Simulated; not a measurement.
Reactions of `[F][Al]([F])[O][SiH3]`.

Isolated molecules relaxed with PBE0-D4/def2-TZVP; ΔE leaves out vibrations. CBS: MP2 limit from def2 TZ/QZ plus the TZ coupled-cluster correction, frozen cores. This one scheme is used for every species. Elements past krypton have def2 core potentials. For Se, Sn outer-core shells are correlated without core-valence functions, which leaves a few kJ/mol of doubt a bond. Scalar relativity is left out up to krypton. One conformer a species, not always the lowest.

```json
{"reaction": "`[F][Al]([F])[O][SiH3]` + `NBO` → `NBO[SiH3]` + `[OH][Al]([F])[F]`", "CCSD(T)/CBS(def2) (eV)": "0.19"}
{"reaction": "`[F][Al]([F])[O][SiH3]` + H₂Se → `[F][Al]([F])[SeH]` + `O[SiH3]`", "CCSD(T)/CBS(def2) (eV)": "?"}
{"reaction": "`[F][Al]([F])[O][SiH3]` + H–F → `[F][Al]([F])[F]` + `O[SiH3]`", "CCSD(T)/CBS(def2) (eV)": "-0.17"}
{"reaction": "`[F][Al]([F])[O][SiH3]` + `N=CF` → `F/C=N/[SiH3]` + `[OH][Al]([F])[F]`", "CCSD(T)/CBS(def2) (eV)": "0.63"}
{"reaction": "`[F][Al]([F])[O][SiH3]` + `C#CS` → `C#CS[SiH3]` + `[OH][Al]([F])[F]`", "CCSD(T)/CBS(def2) (eV)": "0.49"}
{"reaction": "`[F][Al]([F])[O][SiH3]` + H₂S → `[F][Al]([F])[SH]` + `O[SiH3]`", "CCSD(T)/CBS(def2) (eV)": "0.47"}
{"reaction": "`[F][Al]([F])[O][SiH3]` + `N[SiH2][SeH]` → `N[SiH2][Se][SiH3]` + `[OH][Al]([F])[F]`", "CCSD(T)/CBS(def2) (eV)": "?"}
{"reaction": "`[F][Al]([F])[O][SiH3]` + `C=C=O` → `O=C=C[SiH3]` + `[OH][Al]([F])[F]`", "CCSD(T)/CBS(def2) (eV)": "0.79"}
{"reaction": "`[F][Al]([F])[O][SiH3]` + `[OH][SnH2][Cl]` → `[SiH3][O][SnH2][Cl]` + `[OH][Al]([F])[F]`", "CCSD(T)/CBS(def2) (eV)": "?"}
{"reaction": "`[F][Al]([F])[O][SiH3]` + `C[SeH]` → `C[Se][Al]([F])[F]` + `O[SiH3]`", "CCSD(T)/CBS(def2) (eV)": "0.43"}
```

(1) Fill in the missing values. (Best estimate.)

Largest T1 diagnostic: 0.016, for `C=C=O`.

Answers

(1) The program gave: `[F][Al]([F])[O][SiH3]` + H₂Se → `[F][Al]([F])[SeH]` + `O[SiH3]`: +0.38 eV; `[F][Al]([F])[O][SiH3]` + `N[SiH2][SeH]` → `N[SiH2][Se][SiH3]` + `[OH][Al]([F])[F]`: +0.40 eV; `[F][Al]([F])[O][SiH3]` + `[OH][SnH2][Cl]` → `[SiH3][O][SnH2][Cl]` + `[OH][Al]([F])[F]`: +0.03 eV.

Wall-clock times of runs on species here (2 to 11 atoms): PBE0-D4/def2-TZVP relaxation (23 runs), 0.6 s to 2.7 min each; PBE0-D4/def2-TZVP vibrational analysis (21 runs), 1.2 s to 2.4 min each. They ran on 2 to 4 threads of various AMD EPYC, Arm Neoverse and Intel Xeon processors (where recorded). Some hosts were shared, so the times are rough. The program was a development build.
